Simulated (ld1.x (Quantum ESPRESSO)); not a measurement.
**Cutoff test, plutonium (Pu), TM**

| Quantity | Value |
| --- | --- |
| Element | plutonium |
| Generator | ld1.x (Quantum ESPRESSO) 7.5 |
| Type | norm-conserving Troullier–Martins (Kleinman–Bylander form) |
| Functional | LDA (PZ) |
| Relativity | scalar-relativistic |
| Frozen core | [Xe] 4f14 5d10 |
| Valence charge | 16 |
| Reference configuration | 5f6 6s2 6p6 6d0 7s0.5 7p0 (charge +1.5) |
| Partial waves | 6s (bound): rc 1.65 bohr; 6p (bound): rc 1.85 bohr; 6d (bound, empty): rc 4.20 bohr; 5f (bound): rc 1.40 bohr |
| Local potential | all-electron potential smoothed inside 1.85 bohr (lloc = -1) |
| Core correction | Bessel-smoothed model core, default radius (core density twice the valence density) |

Occupied shells without a wave of their own: 7s. They enter only through the test configuration that unscreens the potential, and ld1.x also counts them in the model core charge.

The pseudo-atom Hamiltonian at the reference potential is diagonalised in spherical Bessel functions j_l(qr) that vanish at 20 bohr, with q² up to the cutoff. All-electron valence levels (Ry): 6s -4.3391, 7s -0.8815, 6p -2.3743, 7p -0.5494, 6d -0.7466, 5f -0.8673.

**Question.** How do the lowest levels (Ry) of each channel move with the cutoff, and are there ghosts?

**Answer.**

| cutoff (Ry) | s #1 | s #2 | s #3 | p #1 | p #2 | d #1 | d #2 | f #1 | f #2 | Σ f·Δε (mRy) |
| --- | --- | --- | --- | --- | --- | --- | --- | --- | --- | --- |
| 8 | -3.9618 | -0.8669 | -0.3224 | -2.3077 | -0.5462 | -0.7436 | -0.2536 | -0.1984 | -0.0900 | 5189.8 |
| 15 | -4.2056 | -0.8813 | -0.3248 | -2.3301 | -0.5496 | -0.7466 | -0.2545 | -0.2052 | -0.0965 | 4519.9 |
| 25 | -4.3120 | -0.8884 | -0.3259 | -2.3688 | -0.5523 | -0.7466 | -0.2545 | -0.2157 | -0.1061 | 4008.7 |
| 40 | -4.3249 | -0.9003 | -0.3327 | -2.3719 | -0.5526 | -0.7466 | -0.2546 | -0.2681 | -0.1379 | 3643.8 |
| 60 | -4.3376 | -0.9100 | -0.3385 | -2.3742 | -0.5532 | -0.7466 | -0.2546 | -0.5700 | -0.1739 | 1787.9 |
| 90 | -4.3388 | -0.9105 | -0.3388 | -2.3743 | -0.5532 | -0.7466 | -0.2546 | -0.8337 | -0.1806 | 202.8 |
| 120 | -4.3391 | -0.9106 | -0.3388 | -2.3744 | -0.5532 | -0.7466 | -0.2546 | -0.8663 | -0.1811 | 6.4 |
| 180 | -4.3392 | -0.9106 | -0.3388 | -2.3744 | -0.5532 | -0.7466 | -0.2546 | -0.8672 | -0.1811 | 0.3 |
| 400 | -4.3392 | -0.9106 | -0.3388 | -2.3744 | -0.5532 | -0.7466 | -0.2546 | -0.8673 | -0.1811 | 0.0 |

Result: no extra level below or beside the all-electron valence levels (s, p, d, f tested); 10 mRy is reached at 120 Ry and 1 mRy at 140 Ry.

The potential misses its own reference levels by up to 0.4 eV. ld1.x takes every shell without a wave as core, so the model core holds the 7s electrons as well and exchange and correlation see them twice. This cancels in the reference configuration, but the file is broken for other ones, and its errors say nothing about a proper core correction. 1 of 9 tests not solved or not reliable.

The calculation behind this needed 4 s (wall time) on one thread (processor not recorded).
